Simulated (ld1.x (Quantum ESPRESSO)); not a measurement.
# Tl: TM pseudisation with LDA (PZ), scalar-relativistic reference atom.

The input file (ld1.x (Quantum ESPRESSO) 7.5):

```
&input
   title='Tl', zed=81., rel=1, dft='PZ', iswitch=3,
   config='[Xe] 4f14 5d10 6s2 6p1 6d-2',
   nld=3, rlderiv=2.30, eminld=-3.0, emaxld=5.0, deld=0.02
 /
 &inputp
   pseudotype=2, tm=.true., lloc=-2, rcloc=1.90,
   nlcc=.false.,
   file_pseudopw='Tl.UPF', file_wfcaegen='ae.wfc', file_wfcncgen='nc.wfc', file_beta='beta', file_chi='chi'
 /
3
6S  1  0   2.00   0.00  1.95  1.95  0.0
6P  2  1   1.00   0.00  2.00  2.00  0.0
6D  3  2  -2.00  -0.20  2.10  2.10  0.0
 &test
   configts(1)='6s2 6p1'
 /
```

Command:

```bash
ld1.x < Tl.in > Tl.out
```

The program printed (shortened: banner, matrices, multipoles, cross overlaps and the repeated all-electron block are left out):

```
Program LD1 v.7.5
     --------------------------- All-electron run ----------------------------

     Tl
     scalar relativistic calculation

     atomic number is 81.00
     dft =PZ   lsd =0 sic =0 latt =0  beta=0.20 tr2=1.0E-14
     Exchange-correlation= PZ
                           (   1   1   0   0   0   0   0)
     mesh =1281 r(mesh) = 100.03807 a.u. xmin = -7.00 dx = 0.01250
     1 Ry =  13.60569312 eV, c = 137.03599908

     n l     nl                  e(Ry)          e(Ha)          e(eV)
     1 0     1S 1( 2.00)     -6289.3485     -3144.6743    -85570.9463
     2 0     2S 1( 2.00)     -1119.8997      -559.9499    -15237.0120
     2 1     2P 1( 6.00)      -963.4373      -481.7187    -13108.2324
     3 0     3S 1( 2.00)      -267.2846      -133.6423     -3636.5922
     3 1     3P 1( 6.00)      -222.2673      -111.1336     -3024.1004
     4 0     4S 1( 2.00)       -59.6014       -29.8007      -810.9177
     4 1     4P 1( 6.00)       -44.8436       -22.4218      -610.1276
     3 2     3D 1(10.00)      -175.5924       -87.7962     -2389.0561
     5 0     5S 1( 2.00)        -9.6503        -4.8251      -131.2983
     5 1     5P 1( 6.00)        -5.6047        -2.8024       -76.2563
     4 2     4D 1(10.00)       -27.5548       -13.7774      -374.9028
     4 3     4F 1(14.00)        -8.4090        -4.2045      -114.4105
     5 2     5D 1(10.00)        -1.1480        -0.5740       -15.6188
     6 0     6S 1( 2.00)        -0.7227        -0.3614        -9.8332
     6 1     6P 1( 1.00)        -0.1897        -0.0948        -2.5808

     final scf error:  5.6E-15 reached in  29 iterations

     Etot =  -40469.956488 Ry,  -20234.978244 Ha, -550621.808682 eV

     Ekin =   45586.962068 Ry,   22793.481034 Ha,  620242.216306 eV
     Encl = -100962.062992 Ry,  -50481.031496 Ha,-1373658.846130 eV
     Eh   =   15639.915205 Ry,    7819.957602 Ha,  212791.886748 eV
     Exc  =    -734.770769 Ry,    -367.385385 Ha,   -9997.065605 eV

     normalization and overlap integrals

     s(1S/1S) =  1.000000  <r> =   0.0163  <r2> =    0.0004  r(max) =   0.0100
     s(2S/2S) =  1.000000  <r> =   0.0688  <r2> =    0.0056  r(max) =   0.0582
     s(2P/2P) =  1.000000  <r> =   0.0624  <r2> =    0.0048  r(max) =   0.0482
     s(3S/3S) =  1.000000  <r> =   0.1777  <r2> =    0.0361  r(max) =   0.1642
     s(3P/3P) =  1.000000  <r> =   0.1794  <r2> =    0.0373  r(max) =   0.1642
     s(4S/4S) =  1.000000  <r> =   0.3919  <r2> =    0.1733  r(max) =   0.3699
     s(4P/4P) =  1.000000  <r> =   0.4179  <r2> =    0.1984  r(max) =   0.3889
     s(3D/3D) =  1.000000  <r> =   0.1625  <r2> =    0.0309  r(max) =   0.1327
     s(5S/5S) =  1.000000  <r> =   0.8759  <r2> =    0.8603  r(max) =   0.8030
     s(5P/5P) =  1.000000  <r> =   1.0067  <r2> =    1.1452  r(max) =   0.8986
     s(4D/4D) =  1.000000  <r> =   0.4400  <r2> =    0.2236  r(max) =   0.3938
     s(4F/4F) =  1.000000  <r> =   0.4677  <r2> =    0.2629  r(max) =   0.3563
     s(5D/5D) =  1.000000  <r> =   1.3924  <r2> =    2.2846  r(max) =   1.1113
     s(6S/6S) =  1.000000  <r> =   2.4716  <r2> =    6.9778  r(max) =   2.0762
     s(6P/6P) =  1.000000  <r> =   3.7715  <r2> =   16.7920  r(max) =   2.9097

     ------------------------ End of All-electron run ------------------------

     --------------------- Generating NC pseudopotential ---------------------

      Generating local potential from pseudized AE potential:
      Matching radius rcloc =   1.9000
      Enforcing V''(0)=0 (lloc=-2)

      Local pseudo, rcloc= 1.879 Estimated cut-off energy=     9.23 Ry

      Wfc   6S  rcut= 1.926  Using Troullier-Martins method

      Wfc   6P  rcut= 2.025  Using Troullier-Martins method

      Wfc   6D  rcut= 2.076  Using Troullier-Martins method

     ------------------- End of pseudopotential generation -------------------

     Computing logarithmic derivative in   2.30901
     Computing logarithmic derivative in   2.30901
     Computing the partial wave expansion
     R is outside the sphere for l=    0 j= 0.00
     R is outside the sphere for l=    1 j= 0.00
     R is outside the sphere for l=    2 j= 0.00

     ---------------------- Testing the pseudopotential ----------------------

     Tl
     scalar relativistic calculation

     atomic number is 81.00   valence charge is  3.00
     dft =PZ   lsd =0 sic =0 latt =0  beta=0.20 tr2=1.0E-14
     mesh =1281 r(mesh) = 100.03807 xmin = -7.00 dx = 0.01250

     n l     nl             e AE (Ry)        e PS (Ry)    De AE-PS (Ry)
     1 0     6S   1( 2.00)       -0.72273       -0.72273        0.00000
     2 1     6P   1( 1.00)       -0.18968       -0.18968       -0.00000

     eps = 4.7E-16  iter =  4

     Etot =  -40469.956488 Ry,  -20234.978244 Ha, -550621.808682 eV
     Etotps =    -4.114517 Ry,      -2.057259 Ha,     -55.980862 eV

     Ekin =       1.376784 Ry,       0.688392 Ha,      18.732098 eV
     Encl =      -8.494126 Ry,      -4.247063 Ha,    -115.568470 eV
     Ehrt =       2.830013 Ry,       1.415006 Ha,      38.504282 eV
     Ecxc =      -1.163012 Ry,      -0.581506 Ha,     -15.823583 eV
     Epseu=       1.335824 Ry,       0.667912 Ha,      18.174811 eV

     ---------------------- End of pseudopotential test ----------------------
```

Generation and configuration tests took about 1.8 s on one core of a shared server CPU.

Transferability test of the new file with ld1.x, input:

```
&input
   title='Tl', zed=81., rel=1, dft='PZ', iswitch=2,
   config='[Xe] 4f14 5d10 6s2 6p1 6d-2'
 /
 &test
   file_pseudo='Tl.UPF', nconf=10,
   configts(1)='6s2 6p1',
   configts(2)='6s2 6p0',
   configts(3)='6s1 6p0',
   configts(4)='6s2 6p0.5',
   configts(5)='6s0 6p3',
   configts(6)='6s1 6p2',
   configts(7)='6s1 6p1',
   configts(8)='6s2 6p1.3',
   configts(9)='6s2 6p1', lsdts(9)=1,
   configts(10)='6s1 6p0', lsdts(10)=1
 /
```

```bash
ld1.x < Tl.test.in > Tl.test.out
```

Pseudopotential blocks of its output, shortened (energy terms left out):

```
     ---------------------- Testing the pseudopotential ----------------------

     n l     nl             e AE (Ry)        e PS (Ry)    De AE-PS (Ry)
     1 0     6S   1( 2.00)       -0.72273       -0.72273        0.00000
     2 1     6P   1( 1.00)       -0.18968       -0.18968       -0.00000

     eps = 6.8E-15  iter =  3

     Etot =  -40469.956491 Ry,  -20234.978245 Ha, -550621.808714 eV
     Etotps =    -4.114517 Ry,      -2.057258 Ha,     -55.980855 eV

     ---------------------- End of pseudopotential test ----------------------

          ---------------------- Testing the pseudopotential ----------------------

     n l     nl             e AE (Ry)        e PS (Ry)    De AE-PS (Ry)
     1 0     6S   1( 2.00)       -1.22681       -1.22516       -0.00165
     2 1     6P   1( 0.00)       -0.62067       -0.61521       -0.00546  !

     eps = 1.4E-16  iter =  7

     Etot =  -40469.558908 Ry,  -20234.779454 Ha, -550616.399326 eV
     Etotps =    -3.718775 Ry,      -1.859387 Ha,     -50.596507 eV
     dEtot_ae =       0.397583 Ry
     dEtot_ps =       0.395742 Ry,   Delta E=       0.001840 Ry

     ---------------------- End of pseudopotential test ----------------------

          ---------------------- Testing the pseudopotential ----------------------

     n l     nl             e AE (Ry)        e PS (Ry)    De AE-PS (Ry)
     1 0     6S   1( 1.00)       -1.89802       -1.87566       -0.02237  !
     2 1     6P   1( 0.00)       -1.19954       -1.18029       -0.01926  !

     eps = 4.3E-17  iter =  7

     Etot =  -40468.000787 Ry,  -20234.000394 Ha, -550595.200015 eV
     Etotps =    -2.168884 Ry,      -1.084442 Ha,     -29.509174 eV
     dEtot_ae =       1.955703 Ry
     dEtot_ps =       1.945633 Ry,   Delta E=       0.010071 Ry

     ---------------------- End of pseudopotential test ----------------------

          ---------------------- Testing the pseudopotential ----------------------

     n l     nl             e AE (Ry)        e PS (Ry)    De AE-PS (Ry)
     1 0     6S   1( 2.00)       -0.96179       -0.96149       -0.00029
     2 1     6P   1( 0.50)       -0.39407       -0.39238       -0.00169

     eps = 9.6E-15  iter = 12

     Etot =  -40469.811774 Ry,  -20234.905887 Ha, -550619.839743 eV
     Etotps =    -3.970093 Ry,      -1.985047 Ha,     -54.015868 eV
     dEtot_ae =       0.144717 Ry
     dEtot_ps =       0.144424 Ry,   Delta E=       0.000293 Ry

     ---------------------- End of pseudopotential test ----------------------

          ---------------------- Testing the pseudopotential ----------------------

     n l     nl             e AE (Ry)        e PS (Ry)    De AE-PS (Ry)
     1 0     6S   1( 0.00)       -0.89501       -0.87903       -0.01598  !
     2 1     6P   1( 3.00)       -0.29869       -0.30005        0.00136

     eps = 4.9E-15  iter = 15

     Etot =  -40468.824867 Ry,  -20234.412434 Ha, -550606.412193 eV
     Etotps =    -2.995901 Ry,      -1.497950 Ha,     -40.761309 eV
     dEtot_ae =       1.131623 Ry
     dEtot_ps =       1.118616 Ry,   Delta E=       0.013007 Ry

     ---------------------- End of pseudopotential test ----------------------

          ---------------------- Testing the pseudopotential ----------------------

     n l     nl             e AE (Ry)        e PS (Ry)    De AE-PS (Ry)
     1 0     6S   1( 1.00)       -0.81496       -0.81077       -0.00419
     2 1     6P   1( 2.00)       -0.24841       -0.24985        0.00144

     eps = 3.2E-15  iter = 14

     Etot =  -40469.406464 Ry,  -20234.703232 Ha, -550614.325223 eV
     Etotps =    -3.566795 Ry,      -1.783397 Ha,     -48.528712 eV
     dEtot_ae =       0.550026 Ry
     dEtot_ps =       0.547722 Ry,   Delta E=       0.002304 Ry

     ---------------------- End of pseudopotential test ----------------------

          ---------------------- Testing the pseudopotential ----------------------

     n l     nl             e AE (Ry)        e PS (Ry)    De AE-PS (Ry)
     1 0     6S   1( 1.00)       -1.31941       -1.31229       -0.00711  !
     2 1     6P   1( 1.00)       -0.69267       -0.69046       -0.00221

     eps = 2.2E-15  iter =  7

     Etot =  -40468.943126 Ry,  -20234.471563 Ha, -550608.021182 eV
     Etotps =    -3.103132 Ry,      -1.551566 Ha,     -42.220256 eV
     dEtot_ae =       1.013365 Ry
     dEtot_ps =       1.011385 Ry,   Delta E=       0.001979 Ry

     ---------------------- End of pseudopotential test ----------------------

          ---------------------- Testing the pseudopotential ----------------------

     n l     nl             e AE (Ry)        e PS (Ry)    De AE-PS (Ry)
     1 0     6S   1( 2.00)       -0.59764       -0.59748       -0.00016
     2 1     6P   1( 1.30)       -0.08301       -0.08338        0.00037

     eps = 3.9E-15  iter = 11

     Etot =  -40469.997001 Ry,  -20234.998500 Ha, -550622.359878 eV
     Etotps =    -4.155116 Ry,      -2.077558 Ha,     -56.533239 eV
     dEtot_ae =      -0.040510 Ry
     dEtot_ps =      -0.040599 Ry,   Delta E=       0.000090 Ry

     ---------------------- End of pseudopotential test ----------------------

          ---------------------- Testing the pseudopotential ----------------------

     n l     nl             e AE (Ry)        e PS (Ry)    De AE-PS (Ry)
     1 0     6S   1( 1.00)       -0.73318       -0.73785        0.00468
     2 1     6P   1( 1.00)       -0.20315       -0.20507        0.00192
     1 0     6S   2( 1.00)       -0.70598       -0.69752       -0.00846  !
     2 1     6P   2( 0.00)       -0.16867       -0.16392       -0.00475

     eps = 9.9E-15  iter = 11

     Etot =  -40469.964843 Ry,  -20234.982421 Ha, -550621.922348 eV
     Etotps =    -4.124496 Ry,      -2.062248 Ha,     -56.116632 eV
     dEtot_ae =      -0.008352 Ry
     dEtot_ps =      -0.009979 Ry,   Delta E=       0.001627 Ry

     ---------------------- End of pseudopotential test ----------------------

          ---------------------- Testing the pseudopotential ----------------------

     n l     nl             e AE (Ry)        e PS (Ry)    De AE-PS (Ry)
     1 0     6S   1( 1.00)       -1.92264       -1.93306        0.01042  !
     2 1     6P   1( 0.00)       -1.22214       -1.22163       -0.00051
     1 0     6S   2( 0.00)       -1.86766       -1.67159       -0.19607  !
     2 1     6P   2( 0.00)       -1.17038       -1.03564       -0.13473  !

     eps = 1.4E-15  iter =  7

     Etot =  -40468.014360 Ry,  -20234.007180 Ha, -550595.384682 eV
     Etotps =    -2.209913 Ry,      -1.104956 Ha,     -30.067392 eV
     dEtot_ae =       1.942130 Ry
     dEtot_ps =       1.904604 Ry,   Delta E=       0.037526 Ry

     ---------------------- End of pseudopotential test ----------------------
```
